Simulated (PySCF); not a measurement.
These are ωB97X-D3(BJ)/def2-TZVP // PBE0-D3(BJ)/def2-TZVP run with PySCF values and carry that method's errors.

```python
import json, numpy as np
from pyscf import gto, dft
from fastk import lowrank_exchange
atoms = """
C     -1.175922     0.066953    -0.096146
Si     0.402092     0.300367     0.460104
O      1.751047    -0.495071    -0.002253
H     -1.969343     0.681702     0.314233
H     -1.473364    -0.658186    -0.843091
H      0.809319     1.284714     1.474426
H      1.656172    -1.180480    -0.666862
"""
def scf(charge, spin, dm0=None):
    mol = gto.M(atom=atoms, basis='def2-tzvp', ecp={}, charge=charge, spin=spin, verbose=4, max_memory=3780)
    mf = dft.KS(mol, xc='wb97x-d3bj').density_fit(auxbasis="def2-universal-jkfit")
    mf.grids.level = 3
    mf.conv_tol = 1e-8
    mf.max_cycle = 60
    mf.kernel(dm0)
    if not mf.converged:
        mf = mf.newton().run(mf.mo_coeff, mf.mo_occ).undo_soscf()
    return mf
mf = scf(0, 0)
lowrank_exchange(mf)  # same exchange matrices as the stock routine, built faster for response steps
e, occ = np.ravel(mf.mo_energy), np.ravel(mf.mo_occ)
ev = 27.211386245988
occupied, empty = np.sort(e[occ > 0]) * ev, np.sort(e[occ == 0]) * ev
print("highest occupied levels (eV):", np.round(occupied[-6:], 3))
print("lowest empty levels (eV):", np.round(empty[:6], 3))
res = dict(converged=bool(mf.converged), energy=mf.e_tot, dispersion=float(mf.get_dispersion()) if mf.do_disp() else 0.0, nlc=bool(mf.do_nlc()), nao=mf.mol.nao, cycles=mf.cycles,
           occupied=occupied[-8:].tolist(), empty=empty[:8].tolist(), dipole=mf.dip_moment().tolist(), s2=float(mf.spin_square()[0]),
           mulliken=mf.mulliken_pop(verbose=3)[1].tolist(), meta_lowdin=mf.mulliken_meta(verbose=3)[1].tolist())
mf.grids = dft.gen_grid.Grids(mf.mol).set(level=1).build()  # coarser grid for the response steps
for singlet, n in ((True, 6), (False, 3)):
    td = mf.TDA(); td.singlet = singlet; td.nstates = n; td.conv_tol = 1e-4; td.kernel(); td.analyze(verbose=3)
    res["singlets" if singlet else "triplets"] = dict(e=(td.e * ev).tolist(), converged=np.ravel(td.converged).tolist(), f=td.oscillator_strength().tolist() if singlet else None)
dm = mf.make_rdm1()
res["vertical"] = []
for charge, spin in [(1, 1)]:
    ion = scf(charge, spin, np.array([dm / 2, dm / 2]) if dm.ndim == 2 else dm.sum(0))
    res["vertical"].append(dict(charge=charge, spin=spin, energy=ion.e_tot, converged=bool(ion.converged), s2=float(ion.spin_square()[0]), homo=float(np.ravel(ion.mo_energy)[np.ravel(ion.mo_occ) > 0].max() * ev)))
json.dump(res, open("result.json", "w"))
```

Output (fastk is a local helper that only speeds up exchange builds; the second block of atomic charges is the meta-Löwdin one):

```
nuclear repulsion = 103.042752773732
number of shells = 51
number of NR pGTOs = 187
number of NR cGTOs = 123
basis = def2-tzvp
ecp = {}

******** <class 'pyscf.df.df_jk.DFRKS'> ********
method = DFRKS
initial guess = minao
damping factor = 0
level_shift factor = 0
DIIS = <class 'pyscf.scf.diis.CDIIS'>
diis_start_cycle = 1
diis_space = 8
diis_damp = 0
SCF conv_tol = 1e-08
SCF conv_tol_grad = None
SCF max_cycles = 60
direct_scf = False
XC library pyscf.dft.libxc version 7.1.2
    S. Lehtola, C. Steigemann, M. J. T. Oliveira, and M. A. L. Marques,  SoftwareX 7, 1–5 (2018)
XC functionals = wb97x-d3bj
    N. Mardirossian and M. Head-Gordon,  Phys. Chem. Chem. Phys. 16, 9904–9924 (2014)
radial grids:
    Treutler-Ahlrichs [JCP 102, 346 (1995); DOI:10.1063/1.469408] (M4) radial grids

becke partition: Becke, JCP 88, 2547 (1988); DOI:10.1063/1.454033
grids dens level: 3
symmetrized grids: False
small_rho_cutoff = 0
Initial guess from minao.
tot grids = 86616
******** <class 'pyscf.df.df.DF'> ********
auxbasis = def2-universal-jkfit
Create RSH-DF object <pyscf.df.df.DF object at 0x140efcff9d50> for omega=0.3
******** <class 'pyscf.df.df.DF'> ********
auxbasis = auxmol.basis = def2-universal-jkfit
Calc dispersion correction with DFTD3.
Parameters: xc=wb97x, version=d3bj, atm=False
init E= -405.452816995654
  HOMO = -0.254621670928557  LUMO = -0.0173833543964945  gap/eV = 6.45558
cycle= 1 E= -405.240344508633  delta_E= 0.212  |g|= 0.665  |ddm|= 1.94
  HOMO = -0.266259051784679  LUMO = 0.0723557424780413  gap/eV = 9.21418
cycle= 2 E= -405.249805681871  delta_E= -0.00946  |g|= 0.681  |ddm|= 0.673
  HOMO = -0.308577919083909  LUMO = 0.0608222523457056  gap/eV = 10.05189
cycle= 3 E= -405.328860451527  delta_E= -0.0791  |g|= 0.0533  |ddm|= 0.339
  HOMO = -0.316583500767678  LUMO = 0.0621937574762443  gap/eV = 10.30705
cycle= 4 E= -405.329399942369  delta_E= -0.000539  |g|= 0.0298  |ddm|= 0.0517
  HOMO = -0.311798861104577  LUMO = 0.0641485776242219  gap/eV = 10.23005
cycle= 5 E= -405.329640802994  delta_E= -0.000241  |g|= 0.00699  |ddm|= 0.0235
  HOMO = -0.312543629906102  LUMO = 0.0641610519744616  gap/eV = 10.25066
cycle= 6 E= -405.329658651056  delta_E= -1.78e-05  |g|= 0.00115  |ddm|= 0.00765
  HOMO = -0.312542525193898  LUMO = 0.0640975420749841  gap/eV = 10.24890
cycle= 7 E= -405.329660051053  delta_E= -1.4e-06  |g|= 0.000462  |ddm|= 0.00236
  HOMO = -0.312571239136517  LUMO = 0.0641221186775053  gap/eV = 10.25035
cycle= 8 E= -405.329660231072  delta_E= -1.8e-07  |g|= 0.00011  |ddm|= 0.000969
  HOMO = -0.312585277135284  LUMO = 0.0641145808119441  gap/eV = 10.25053
cycle= 9 E= -405.329660244938  delta_E= -1.39e-08  |g|= 2.78e-05  |ddm|= 0.000309
  HOMO = -0.312582862638578  LUMO = 0.0641161469798948  gap/eV = 10.25050
cycle= 10 E= -405.329660245662  delta_E= -7.25e-10  |g|= 7.1e-06  |ddm|= 8.13e-05
  HOMO = -0.312584832936189  LUMO = 0.0641151411625486  gap/eV = 10.25053
Extra cycle  E= -405.329660245687  delta_E= -2.48e-11  |g|= 3.99e-06  |ddm|= 1.29e-05
converged SCF energy = -405.329660245687
highest occupied levels (eV): [-15.343 -14.576 -13.438 -13.376 -12.264  -8.506]
lowest empty levels (eV): [1.745 2.143 3.284 3.915 4.588 5.389]
Calc dispersion correction with DFTD3.
Parameters: xc=wb97x, version=d3bj, atm=False
Dipole moment(X, Y, Z, Debye):  0.76714, -0.64986, -0.44650
 ** Mulliken atomic charges  **
charge of    0C =     -0.54847
charge of    1Si =      0.45796
charge of    2O =     -0.51076
charge of    3H =      0.14068
charge of    4H =      0.13154
charge of    5H =     -0.00274
charge of    6H =      0.33179
 ** Mulliken atomic charges  **
charge of    0C =     -0.72626
charge of    1Si =      0.91037
charge of    2O =     -0.73220
charge of    3H =      0.14365
charge of    4H =      0.13269
charge of    5H =     -0.08717
charge of    6H =      0.35891
tot grids = 26664

******** <class 'pyscf.tdscf.rks.TDA'> for <class 'pyscf.df.df_jk.DFRKS'> ********
nstates = 6 singlet
deg_eia_thresh = 1.000e-03
wfnsym = None
conv_tol = 0.0001
eigh lindep = 1e-12
eigh level_shift = 0
eigh max_cycle = 100

Excitation energies (eV)
[5.39196802 5.91711819 6.37343059 7.22975392 7.66829341 7.91524953]

** Singlet excitation energies and oscillator strengths **
Excited State   1:      5.39197 eV    229.94 nm  f=0.0308
Excited State   2:      5.91712 eV    209.53 nm  f=0.3018
Excited State   3:      6.37343 eV    194.53 nm  f=0.0577
Excited State   4:      7.22975 eV    171.49 nm  f=0.0003
Excited State   5:      7.66829 eV    161.68 nm  f=0.0276
Excited State   6:      7.91525 eV    156.64 nm  f=0.0049

******** <class 'pyscf.tdscf.rks.TDA'> for <class 'pyscf.df.df_jk.DFRKS'> ********
nstates = 3 triplet
deg_eia_thresh = 1.000e-03
wfnsym = None
conv_tol = 0.0001
eigh lindep = 1e-12
eigh level_shift = 0
eigh max_cycle = 100

Excitation energies (eV)
[3.56952984 4.90385447 5.86035425]

** Triplet excitation energies and oscillator strengths **
Excited State   1:      3.56953 eV    347.34 nm  f=0.0000
Excited State   2:      4.90385 eV    252.83 nm  f=0.0000
Excited State   3:      5.86035 eV    211.56 nm  f=0.0000

nuclear repulsion = 103.042752773732
number of shells = 51
number of NR pGTOs = 187
number of NR cGTOs = 123
basis = def2-tzvp
ecp = {}

******** <class 'pyscf.df.df_jk.DFUKS'> ********
method = DFUKS
initial guess = minao
damping factor = 0
level_shift factor = 0
DIIS = <class 'pyscf.scf.diis.CDIIS'>
diis_start_cycle = 1
diis_space = 8
diis_damp = 0
SCF conv_tol = 1e-08
SCF conv_tol_grad = None
SCF max_cycles = 60
direct_scf = False
number electrons alpha = 16  beta = 15
XC library pyscf.dft.libxc version 7.1.2
    S. Lehtola, C. Steigemann, M. J. T. Oliveira, and M. A. L. Marques,  SoftwareX 7, 1–5 (2018)
XC functionals = wb97x-d3bj
    N. Mardirossian and M. Head-Gordon,  Phys. Chem. Chem. Phys. 16, 9904–9924 (2014)
radial grids:
    Treutler-Ahlrichs [JCP 102, 346 (1995); DOI:10.1063/1.469408] (M4) radial grids

becke partition: Becke, JCP 88, 2547 (1988); DOI:10.1063/1.454033
grids dens level: 3
symmetrized grids: False
small_rho_cutoff = 0
tot grids = 86616
******** <class 'pyscf.df.df.DF'> ********
auxbasis = def2-universal-jkfit
Create RSH-DF object <pyscf.df.df.DF object at 0x140ed31a2e10> for omega=0.3
******** <class 'pyscf.df.df.DF'> ********
auxbasis = auxmol.basis = def2-universal-jkfit
Calc dispersion correction with DFTD3.
Parameters: xc=wb97x, version=d3bj, atm=False
init E= -405.329660245687
  alpha nocc = 16  HOMO = -0.3125835585831  LUMO = 0.0641156677223417
  beta  nocc = 15  HOMO = -0.450691369728639  LUMO = -0.3125835585831

WARN: HOMO -0.3125835585831 >= LUMO -0.3125835585831

cycle= 1 E= -404.971587412606  delta_E= 0.358  |g|= 0.248  |ddm|= 0.394
  alpha nocc = 16  HOMO = -0.691329384947276  LUMO = -0.192719018027132
  beta  nocc = 15  HOMO = -0.708258577146778  LUMO = -0.409089679711826
  HOMO = -0.691329384947  LUMO = -0.409089679712  gap/eV = 7.68013
cycle= 2 E= -405.005394463004  delta_E= -0.0338  |g|= 0.179  |ddm|= 0.345
  alpha nocc = 16  HOMO = -0.63399298849432  LUMO = -0.1544062818633
  beta  nocc = 15  HOMO = -0.709620594988891  LUMO = -0.326056064256697
  HOMO = -0.633992988494  LUMO = -0.326056064257  gap/eV = 8.37939
cycle= 3 E= -405.019899279865  delta_E= -0.0145  |g|= 0.0283  |ddm|= 0.105
  alpha nocc = 16  HOMO = -0.627903400896891  LUMO = -0.145723150504075
  beta  nocc = 15  HOMO = -0.695147852592192  LUMO = -0.313342768773069
  HOMO = -0.627903400897  LUMO = -0.313342768773  gap/eV = 8.55963
cycle= 4 E= -405.02037700901  delta_E= -0.000478  |g|= 0.0217  |ddm|= 0.0295
  alpha nocc = 16  HOMO = -0.627581098579718  LUMO = -0.144091594319722
  beta  nocc = 15  HOMO = -0.700177582845718  LUMO = -0.309653849132125
  HOMO = -0.62758109858  LUMO = -0.309653849132  gap/eV = 8.65124
cycle= 5 E= -405.020637193191  delta_E= -0.00026  |g|= 0.00608  |ddm|= 0.0158
  alpha nocc = 16  HOMO = -0.62808680709793  LUMO = -0.144085297810687
  beta  nocc = 15  HOMO = -0.699853704965579  LUMO = -0.308844874074715
  HOMO = -0.628086807098  LUMO = -0.308844874075  gap/eV = 8.68702
cycle= 6 E= -405.020699221263  delta_E= -6.2e-05  |g|= 0.00234  |ddm|= 0.00959
  alpha nocc = 16  HOMO = -0.628528272347197  LUMO = -0.144018245620101
  beta  nocc = 15  HOMO = -0.699797577456783  LUMO = -0.308580553970202
  HOMO = -0.628528272347  LUMO = -0.30858055397  gap/eV = 8.70622
cycle= 7 E= -405.020713297025  delta_E= -1.41e-05  |g|= 0.00082  |ddm|= 0.00495
  alpha nocc = 16  HOMO = -0.628609584724337  LUMO = -0.144048893278871
  beta  nocc = 15  HOMO = -0.699816708568888  LUMO = -0.308523888297152
  HOMO = -0.628609584724  LUMO = -0.308523888297  gap/eV = 8.70998
cycle= 8 E= -405.020714891933  delta_E= -1.59e-06  |g|= 0.000207  |ddm|= 0.00211
  alpha nocc = 16  HOMO = -0.628598290576726  LUMO = -0.144048273880347
  beta  nocc = 15  HOMO = -0.699811204808442  LUMO = -0.308518649896172
  HOMO = -0.628598290577  LUMO = -0.308518649896  gap/eV = 8.70981
cycle= 9 E= -405.02071498013  delta_E= -8.82e-08  |g|= 6.71e-05  |ddm|= 0.000475
  alpha nocc = 16  HOMO = -0.628591374469053  LUMO = -0.144045894263219
  beta  nocc = 15  HOMO = -0.699806290555028  LUMO = -0.308520391143993
  HOMO = -0.628591374469  LUMO = -0.308520391144  gap/eV = 8.70958
cycle= 10 E= -405.020714989928  delta_E= -9.8e-09  |g|= 2.4e-05  |ddm|= 0.000126
  alpha nocc = 16  HOMO = -0.628588350381882  LUMO = -0.144044454593617
  beta  nocc = 15  HOMO = -0.699805868472936  LUMO = -0.308517887368708
  HOMO = -0.628588350382  LUMO = -0.308517887369  gap/eV = 8.70956
Extra cycle  E= -405.020714991081  delta_E= -1.15e-09  |g|= 1.39e-05  |ddm|= 3.31e-05
converged SCF energy = -405.020714991081  <S^2> = 0.75255478  2S+1 = 2.0025531
```

Cost: roughly 40 core-seconds.
